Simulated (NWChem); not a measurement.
|  | SMILES | formula | geometry optimised at |
|---|---|---|---|
| A | [O][SiH](C)C | C2H7OSi, doublet | PBE-D3(BJ)/def2-SVP, spin-unrestricted |
| B | [c]1cnc[nH]1 | C3H3N2, doublet | PBE-D3(BJ)/def2-SVP, spin-unrestricted |
| C | [BH2] | BH2, doublet | B3LYP/6-31G* (spherical d), spin-unrestricted |
| D | O=[C]O | CHO2, doublet | PBE-D3(BJ)/def2-SVP, spin-unrestricted |

**Question.** Rank by dipole moment, lowest first, as NWChem gives it at PW91/def2-SVP. Flexible species stand in one conformer each, which need not be the lowest.

**Answer.** C (0.52 D), D (2.06 D), A (2.49 D), B (2.99 D)
